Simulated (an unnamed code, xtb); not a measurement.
## Isomers of H3N3Si in order of energy

7 gas-phase structures of H3N3Si, found in a search over its isomers (lower ones may exist). Each was relaxed with GFN2-xTB; where two conformers were screened, the lower at r2SCAN-D4/def2-SVP is listed:

A. `N[SiH]1N=N1`, a singlet
B. `[H]/N=N\[SiH]=N\[H]`, a singlet
C. `N#[Si]NN`, a singlet
D. a singlet given by its coordinates
E. a singlet given by its coordinates
F. `[H]/N=N\[SiH]=N/[H]`, a singlet
G. `N=[Si]=NN`, a singlet

E (Å):

```xyz
7

N     0.1063    0.3628    3.0159
N    -0.0028   -0.3011    1.9682
N    -0.2459   -1.8068   -0.3186
Si    0.0964   -0.2572    0.3262
H    -0.8020    0.7492    3.3386
H    -0.2955   -2.6174    0.2801
H     0.0532   -2.0496   -1.2477
```

Close contacts (Å): N1–N2 1.25, N2–Si4 1.65, N3–Si4 1.71, N1–H5 1.04, N3–H6 1.01, N3–H7 1.01.

D (Å):

```xyz
7

N    -0.3547   -1.0019    0.7533
N    -0.6803    0.3977   -0.9056
N    -1.3714   -0.6591   -0.2089
Si    0.5397    0.3300    0.3274
H     1.5805    1.3109    0.4219
H    -1.2755    1.1102   -1.3002
H    -1.5200   -1.4573   -0.8318
```

Close contacts (Å): N1–N3 1.44, N1–Si4 1.66, N2–N3 1.44, N2–Si4 1.74, N2–H6 1.01, N3–H7 1.02, Si4–H5 1.43.

Question: Estimate their order in r2SCAN-D4/def2-SVP energy at these geometries, lowest first.

Answer: Calculated order at r2SCAN-D4/def2-SVP: A (0.0), E (22.3), F (129.8), B (140.9), G (182.1), D (227.2), C (248.0) kJ/mol.

Energies above the lowest of each column, in kJ/mol:

```csv
structure,GFN2-xTB,HF/STO-3G,r2SCAN-D4/def2-SVP
A,86.6,0.0,0.0
E,83.7,59.8,22.3
F,60.3,280.7,129.8
B,51.1,250.1,140.9
G,0.0,395.0,182.1
D,94.3,216.0,227.2
C,67.4,379.9,248.0
```

r2SCAN-D4/def2-SVP puts A lowest; GFN2-xTB picks G. Some further structures that were screened fall inside this span and aren't listed. Flexible structures stand in one conformer each, not always the lowest. Frequencies (B3LYP-D3(BJ)/6-311G**) were run for A alone.

Over these structures GFN2-xTB departs from r2SCAN-D4/def2-SVP by 84.5 kJ/mol on average once a common shift is removed. The r2SCAN-D4/def2-SVP energy: about 0.92 s on a shared host (unnamed code, xtb 6.7.1 (Pople sets with spherical d functions)).

Hardware for the timed runs behind this: 2 threads of Arm Neoverse V2. The machines were shared, and the unnamed code was a development build.
